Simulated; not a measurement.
Species: the bohrium ion Bh3+. Configuration: [Rn] 5f14 6d4.

Method: scalar-relativistic Kohn-Sham, exchange-only r2SCAN, spin-polarised, spherical densities, finite nucleus; open shells are filled with parallel spins first (spin-orbit coupling, left out, can overturn this in heavy ions); meta-GGA in the generalised Kohn-Sham scheme; Fermi nuclear charge, rms radius 5.97 fm (estimated from 0.836 A^(1/3) + 0.57 fm); computed with a radial shooting solver on a logarithmic mesh with Libxc functionals.

Energy parts (eV):
total: -1128626.76
kinetic: 1439823.22
electron-nucleus: -2956867.31
Hartree: 405214.57
exchange: -16797.24

Orbitals (lengths in bohr, moments of r in powers of bohr; r(max) is where P^2 peaks; r(90%) holds 90 % of the orbital's charge):
orbital  occ.  eigenvalue (eV)   <1/r>  r(90%)    r(max)
1s down     1        -170066.5   166.9  0.0202  0.005937
1s up       1        -170066.5   166.9  0.0202  0.005937
2s up       1        -33923.17   39.44  0.0707   0.03746
2s down     1        -33923.00   39.44  0.0707   0.03746
2p up       3        -26293.89   29.47  0.0725   0.03389
2p down     3        -26293.74   29.47  0.0725   0.03389
3s up       1        -9007.628   14.23   0.172    0.1076
3s down     1        -9007.625   14.23   0.172    0.1076
3p up       3        -6951.763   11.51   0.187    0.1146
3p down     3        -6951.756   11.51   0.187    0.1146
3d up       5        -5574.730   10.43   0.177   0.09472
3d down     5        -5574.649   10.43   0.177   0.09472
4s up       1        -2529.417   6.227   0.355    0.2385
4s down     1        -2529.323   6.227   0.355    0.2385
4p up       3        -1861.129   5.201   0.397    0.2629
4p down     3        -1861.067   5.201   0.397    0.2629
4d up       5        -1333.782   4.666   0.419    0.2655
4d down     5        -1333.689   4.666   0.419    0.2655
4f up       7        -826.1713   4.312   0.415    0.2254
4f down     7        -826.0761   4.312   0.415    0.2254
5s up       1        -642.2555   2.905   0.701    0.4804
5s down     1        -641.9364   2.905   0.701    0.4804
5p up       3        -425.0511   2.424   0.808    0.5436
5p down     3        -424.8084   2.423   0.808    0.5437
5d up       5        -237.2360   2.061   0.938    0.6001
5d down     5        -237.0461   2.060   0.938    0.6003
6s up       1        -127.1566   1.271    1.50    0.9806
6s down     1        -125.8756   1.286    1.48    0.9766
6p up       3         -73.4264  0.9746    1.91     1.195
6p down     3         -70.3821  0.9982    1.87     1.181
5f up       7         -64.3758   1.573    1.28    0.6847
5f down     7         -63.7467   1.586    1.26    0.6841
6d up       4         -31.3164  0.6681    2.80     1.601
6d down     0         -26.4818  0.6774    2.84     1.560

The highest occupied level is 6d up at -31.316 eV. The spin density at the nucleus is -212.5 e/bohr^3 (1s 0.1, 2s -13.0, 3s 6.6, 4s 12.4, 5s 1.3, 6s -219.9). Summed over all electrons, <r^2> = 52.42 bohr^2, which gives a Langevin (diamagnetic) susceptibility term of -41.5 x 10^-6 cm^3/mol. For comparison, the ionisation energy in NIST's Atomic Spectra Database is 37.3 eV (semi-empirical). In exact Kohn-Sham theory the highest level is minus the ionisation energy, but local and semilocal functionals leave it too shallow, through self-interaction and a potential that decays too fast; potentials with the right tail come closer.

Timing: the run behind this took 0.28 s of wall time on one thread (processor not recorded).
